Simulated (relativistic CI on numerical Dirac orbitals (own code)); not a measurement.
**Sensitivity of the levels of Rg LXXXVIII to α and to the nuclear radius**

Calculated at this level of theory: Dirac-Coulomb-Breit CI, separate exchange-only KLI orbitals for each configuration, derivatives by finite differences, unscaled Slater integrals, QED left out (own radial code, finite nucleus).

CI space (outside the closed core [Ne]): 3s2.3p6.3d6, 3s2.3p5.3d7, 3s2.3p4.3d8, 3s.3p6.3d7, 3p6.3d8, 3s.3p5.3d8, 3s2.3p6.3d5.4s, 3s2.3p6.3d5.4p. Levels of other configurations are missing.

With x = (α/α₀)² − 1 an excitation energy changes as ω = ω₀ + qx; K = 2q/ω₀ is the relative enhancement. Terms are leading LS components, so labels can repeat. The field-shift factor is F = δν/δ⟨r²⟩ for the transition from the lowest level.

Lowest level 3s2.3p6.3d6 3F_4.

```csv
Level,ω₀ (cm⁻¹),q (cm⁻¹),K,F (GHz/fm²)
3s2.3p6.3d6 3P_2,127955,30080,0.47,1.22
3s2.3p6.3d6 3P_0,427280,78060,0.365,31
3s2.3p6.3d6 5D_4,3708175,3.977e+06,2.15,996
3s2.3p6.3d6 5D_3,3720231,4.003e+06,2.15,997
3s2.3p6.3d6 3H_6,3778602,3.912e+06,2.07,997
3s2.3p6.3d6 3G_5,3795514,3.941e+06,2.08,996
3s2.3p6.3d6 5D_1,3798196,4.022e+06,2.12,1000
3s2.3p6.3d6 3F_2,3922737,3.992e+06,2.04,997
3s2.3p6.3d6 3D_3,3938461,3.978e+06,2.02,1000
3s2.3p6.3d6 3P_0,4054067,3.99e+06,1.97,1010
3s2.3p6.3d6 1G_4,4136184,3.984e+06,1.93,1020
3s2.3p6.3d6 3F_3,4168025,4.003e+06,1.92,1020
3s2.3p6.3d6 3P_1,4178951,4.041e+06,1.93,1020
3s2.3p6.3d6 1D_2,4182328,4.021e+06,1.92,1020
3s2.3p6.3d6 5D_2,7501189,8.009e+06,2.14,1990
3s2.3p6.3d6 5D_0,7535605,8.015e+06,2.13,2010
3s2.3p6.3d6 3H_4,7546278,7.961e+06,2.11,2000
3s2.3p6.3d6 3H_5,7592288,7.934e+06,2.09,2000
3s2.3p6.3d6 5D_3,7596167,7.981e+06,2.1,2000
3s2.3p6.3d6 1I_6,7611005,7.895e+06,2.07,2000
3s2.3p6.3d6 3F_3,7714249,7.975e+06,2.07,2000
3s2.3p6.3d6 1G_4,7733844,7.938e+06,2.05,2000
3s2.3p6.3d6 3D_1,7734287,7.992e+06,2.07,2000
```

At this charge energies of transitions that change n are usually good to better than 1 %, and those within a shell (Δn = 0) to a few per cent.
